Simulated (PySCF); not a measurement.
I2Sb, doublet, geometry from GFN2-xTB of the parent state (a state made from the parent by changing its charge; the spin is typed, not shown lowest) (core potentials on I, Sb); SVWN5/def2-SVP (PySCF).

PySCF was given this input:
```python
from pyscf import gto, scf, dft

mol = gto.M(
    atom='''
Sb    0.996367    0.495281    0.280944
I    -0.840635    1.264373   -1.503076
I    -0.118133   -1.740964    1.232734
''',
    basis='def2-svp',
    ecp={'I': 'def2-svp', 'Sb': 'def2-svp'},
    charge=0,
    spin=1,
    verbose=4,
)

mf = dft.UKS(mol)
mf.xc = 'lda,vwn'
mf.kernel()
mf.analyze()
```

Output, abridged:

```
PySCF version 2.14.0

[INPUT] verbose = 4
[INPUT] num. atoms = 3
[INPUT] num. electrons = 73
[INPUT] charge = 0
[INPUT] spin (= nelec alpha-beta = 2S) = 1
[INPUT] symmetry False subgroup None
[INPUT] Mole.unit = angstrom
[INPUT] Symbol           X                Y                Z      unit          X                Y                Z       unit  Magmom
[INPUT]  1 Sb     0.996367000000   0.495281000000   0.280944000000 AA    1.882860749555   0.935945444701   0.530907216340 Bohr   0.0
[INPUT]  2 I     -0.840635000000   1.264373000000  -1.503076000000 AA   -1.588569920724   2.389318689295  -2.840401984407 Bohr   0.0
[INPUT]  3 I     -0.118133000000  -1.740964000000   1.232734000000 AA   -0.223239016273  -3.289945152727   2.329529644440 Bohr   0.0

nuclear repulsion = 307.729234504829
number of shells = 30
number of NR pGTOs = 183
number of NR cGTOs = 78
basis = def2-svp
ecp = {'I': 'def2-svp', 'Sb': 'def2-svp'}

******** <class 'pyscf.dft.uks.UKS'> ********
method = UKS
initial guess = minao
damping factor = 0
level_shift factor = 0
DIIS = <class 'pyscf.scf.diis.CDIIS'>
diis_start_cycle = 1
diis_space = 8
diis_damp = 0
SCF conv_tol = 1e-09
SCF conv_tol_grad = None
SCF max_cycles = 50
direct_scf = True
direct_scf_tol = 1e-13
number electrons alpha = 37  beta = 36
XC library pyscf.dft.libxc version 7.1.2
    S. Lehtola, C. Steigemann, M. J. T. Oliveira, and M. A. L. Marques,  SoftwareX 7, 1–5 (2018)
XC functionals = lda,vwn
    P. A. M. Dirac,  Math. Proc. Cambridge Philos. Soc. 26, 376 (1930)
    F. Bloch,  Z. Phys. 57, 545 (1929)
    S. H. Vosko, L. Wilk, and M. Nusair,  Can. J. Phys. 58, 1200 (1980)
radial grids:
    Treutler-Ahlrichs [JCP 102, 346 (1995); DOI:10.1063/1.469408] (M4) radial grids

becke partition: Becke, JCP 88, 2547 (1988); DOI:10.1063/1.454033
pruning grids: <function nwchem_prune>
grids dens level: 3
symmetrized grids: False
atomic radii adjust function: <function treutler_atomic_radii_adjust>
small_rho_cutoff = 0
Set gradient conv threshold to 3.16228e-05
tot grids = 65880
init E= -746.806038305792

cycle= 1 E= -830.890172868222  delta_E= -84.1  |g|= 3.53  |ddm|= 11.3
cycle= 2 E= -830.479161519105  delta_E= 0.411  |g|= 2.96  |ddm|= 9.33
cycle= 3 E= -833.83314064084  delta_E= -3.35  |g|= 0.878  |ddm|= 5.12
cycle= 4 E= -833.818234481622  delta_E= 0.0149  |g|= 0.923  |ddm|= 2.88
cycle= 5 E= -834.518963237565  delta_E= -0.701  |g|= 0.192  |ddm|= 1.59
cycle= 6 E= -834.54053923361  delta_E= -0.0216  |g|= 0.108  |ddm|= 0.442
cycle= 7 E= -834.549004881101  delta_E= -0.00847  |g|= 0.0164  |ddm|= 0.144
cycle= 8 E= -834.549251792214  delta_E= -0.000247  |g|= 0.00327  |ddm|= 0.0256
cycle= 9 E= -834.549261872292  delta_E= -1.01e-05  |g|= 0.000643  |ddm|= 0.00707
cycle= 10 E= -834.549262163238  delta_E= -2.91e-07  |g|= 0.000143  |ddm|= 0.00106
cycle= 11 E= -834.549262178737  delta_E= -1.55e-08  |g|= 3.76e-05  |ddm|= 0.00024
cycle= 12 E= -834.549262180135  delta_E= -1.4e-09  |g|= 6.37e-06  |ddm|= 8.14e-05
cycle= 13 E= -834.54926218016  delta_E= -2.46e-11  |g|= 2.91e-06  |ddm|= 1.56e-05
Extra cycle  E= -834.549262180125  delta_E= 3.43e-11  |g|= 6.99e-06  |ddm|= 2.05e-05
converged SCF energy = -834.549262180125  <S^2> = 0.75103517  2S+1 = 2.0010349
**** SCF Summaries ****
Total Energy =                        -834.549262180125311
Nuclear Repulsion Energy =             307.729234504829378
One-electron Energy =                -2069.783242689199142
Two-electron Energy =                  927.504746004244453
Two-electron Coulomb Energy =          990.158232859299574
DFT Exchange-Correlation Energy =      -62.653486855055107
**** MO energy ****
                             alpha | beta                alpha | beta
MO #1   energy= -6.59595309236002  | -6.59558350485967  occ= 1 | 1
MO #2   energy= -6.59594807199383  | -6.59557849416205  occ= 1 | 1
MO #3   energy= -5.52325835292804  | -5.52138404959715  occ= 1 | 1
MO #4   energy= -4.66776701909063  | -4.66761406558133  occ= 1 | 1
MO #5   energy= -4.66776101736119  | -4.66760807167465  occ= 1 | 1
MO #6   energy= -4.65754404126915  | -4.65675102861095  occ= 1 | 1
MO #7   energy= -4.65754091814652  | -4.65674793008526  occ= 1 | 1
MO #8   energy= -4.6566531015938   | -4.65644360060172  occ= 1 | 1
MO #9   energy= -4.65664921078382  | -4.65643971912539  occ= 1 | 1
MO #10  energy= -3.79717005935233  | -3.79604307924469  occ= 1 | 1
MO #11  energy= -3.79495354070414  | -3.79381942350257  occ= 1 | 1
MO #12  energy= -3.79019455766507  | -3.7864668604077   occ= 1 | 1
MO #13  energy= -1.81620618951752  | -1.81589099480051  occ= 1 | 1
MO #14  energy= -1.81618438060877  | -1.81586928286831  occ= 1 | 1
MO #15  energy= -1.81304387135738  | -1.81233227286271  occ= 1 | 1
MO #16  energy= -1.81302224761004  | -1.81231022816503  occ= 1 | 1
MO #17  energy= -1.81234431294022  | -1.81221067849824  occ= 1 | 1
MO #18  energy= -1.81232064058397  | -1.81218731991501  occ= 1 | 1
MO #19  energy= -1.80385421389423  | -1.80308574508421  occ= 1 | 1
MO #20  energy= -1.80385154375195  | -1.80308145141208  occ= 1 | 1
MO #21  energy= -1.80383194396829  | -1.80307618015048  occ= 1 | 1
MO #22  energy= -1.80382545601282  | -1.80306776586499  occ= 1 | 1
MO #23  energy= -1.24914782921365  | -1.24772523332588  occ= 1 | 1
MO #24  energy= -1.24779203286995  | -1.2462598544268   occ= 1 | 1
MO #25  energy= -1.24356206747678  | -1.23914543800626  occ= 1 | 1
MO #26  energy= -1.2416309116219   | -1.23719982890176  occ= 1 | 1
MO #27  energy= -1.24130758473031  | -1.23602227271573  occ= 1 | 1
MO #28  energy= -0.674348562743504 | -0.670698792409121 occ= 1 | 1
MO #29  energy= -0.651211280589503 | -0.649000074256002 occ= 1 | 1
MO #30  energy= -0.515143055082856 | -0.503100402232806 occ= 1 | 1
MO #31  energy= -0.333331218131991 | -0.32942863476493  occ= 1 | 1
MO #32  energy= -0.303547713739756 | -0.298130700652182 occ= 1 | 1
MO #33  energy= -0.283214480542838 | -0.273711193338796 occ= 1 | 1
MO #34  energy= -0.255013777283715 | -0.251732414934498 occ= 1 | 1
MO #35  energy= -0.254354544935339 | -0.250591340478804 occ= 1 | 1
MO #36  energy= -0.24518472864622  | -0.243908598431892 occ= 1 | 1
MO #37  energy= -0.184021698145579 | -0.160809186988394 occ= 1 | 0
MO #38  energy= -0.115492440079477 | -0.108520390369715 occ= 0 | 0
MO #39  energy= -0.102960765068604 | -0.0959082168871541 occ= 0 | 0
MO #40  energy= 0.122830984520125  | 0.133647733838417  occ= 0 | 0
MO #41  energy= 0.156777690662539  | 0.161104411710115  occ= 0 | 0
MO #42  energy= 0.194131924073167  | 0.199341783914025  occ= 0 | 0
MO #43  energy= 0.195879259420042  | 0.202853429270311  occ= 0 | 0
MO #44  energy= 0.207709892533313  | 0.221286696185103  occ= 0 | 0
MO #45  energy= 0.221116733043694  | 0.238388159592729  occ= 0 | 0

spin_pop of  0 Sb 4s       -0.00000
spin_pop of  0 Sb 5s        0.00143
spin_pop of  0 Sb 6s       -0.00092
spin_pop of  0 Sb 7s       -0.00014
spin_pop of  0 Sb 4px       0.00007
spin_pop of  0 Sb 4py       0.00182
spin_pop of  0 Sb 4pz       0.00232
spin_pop of  0 Sb 5px       0.02436
spin_pop of  0 Sb 5py       0.00027
spin_pop of  0 Sb 5pz       0.00034
spin_pop of  0 Sb 6px       0.02145
spin_pop of  0 Sb 6py       0.17047
spin_pop of  0 Sb 6pz       0.21800
spin_pop of  0 Sb 7px       0.33975
spin_pop of  0 Sb 7py       0.00241
spin_pop of  0 Sb 7pz       0.00309
spin_pop of  0 Sb 4dxy     -0.00144
spin_pop of  0 Sb 4dyz     -0.00161
spin_pop of  0 Sb 4dz^2    -0.00154
spin_pop of  0 Sb 4dxz     -0.00111
spin_pop of  0 Sb 4dx2-y2    0.00002
spin_pop of  0 Sb 5dxy      0.00191
spin_pop of  0 Sb 5dyz      0.00201
spin_pop of  0 Sb 5dz^2     0.00160
spin_pop of  0 Sb 5dxz      0.00156
spin_pop of  0 Sb 5dx2-y2   -0.00013
spin_pop of  1 I 4s       -0.00000
spin_pop of  1 I 5s       -0.00000
spin_pop of  1 I 6s        0.00005
spin_pop of  1 I 7s        0.00010
spin_pop of  1 I 4px       0.00005
spin_pop of  1 I 4py       0.00010
spin_pop of  1 I 4pz       0.00026
spin_pop of  1 I 5px       0.00551
spin_pop of  1 I 5py       0.00000
spin_pop of  1 I 5pz       0.00002
spin_pop of  1 I 6px       0.00354
spin_pop of  1 I 6py       0.01656
spin_pop of  1 I 6pz       0.02877
spin_pop of  1 I 7px       0.04216
spin_pop of  1 I 7py       0.00125
spin_pop of  1 I 7pz       0.00168
spin_pop of  1 I 4dxy     -0.00007
spin_pop of  1 I 4dyz      0.00150
spin_pop of  1 I 4dz^2    -0.00003
spin_pop of  1 I 4dxz     -0.00003
spin_pop of  1 I 4dx2-y2    0.00001
spin_pop of  1 I 5dxy      0.00026
spin_pop of  1 I 5dyz      0.00266
spin_pop of  1 I 5dz^2     0.00036
spin_pop of  1 I 5dxz      0.00022
spin_pop of  1 I 5dx2-y2    0.00219
spin_pop of  2 I 4s       -0.00000
spin_pop of  2 I 5s        0.00001
spin_pop of  2 I 6s        0.00005
spin_pop of  2 I 7s        0.00010
spin_pop of  2 I 4px       0.00004
spin_pop of  2 I 4py       0.00017
spin_pop of  2 I 4pz       0.00012
spin_pop of  2 I 5px       0.00594
spin_pop of  2 I 5py       0.00002
spin_pop of  2 I 5pz       0.00000
spin_pop of  2 I 6px       0.00396
spin_pop of  2 I 6py       0.01989
spin_pop of  2 I 6pz       0.02220
spin_pop of  2 I 7px       0.04508
spin_pop of  2 I 7py       0.00120
spin_pop of  2 I 7pz       0.00154
spin_pop of  2 I 4dxy      0.00030
spin_pop of  2 I 4dyz      0.00028
spin_pop of  2 I 4dz^2     0.00040
spin_pop of  2 I 4dxz      0.00096
spin_pop of  2 I 4dx2-y2    0.00001
spin_pop of  2 I 5dxy      0.00086
spin_pop of  2 I 5dyz      0.00078
spin_pop of  2 I 5dz^2     0.00099
spin_pop of  2 I 5dxz      0.00164
spin_pop of  2 I 5dx2-y2    0.00034
In total            37.00000 | 36.00000
Dipole moment(X, Y, Z, Debye):  1.13744,  0.56522,  0.32086
```
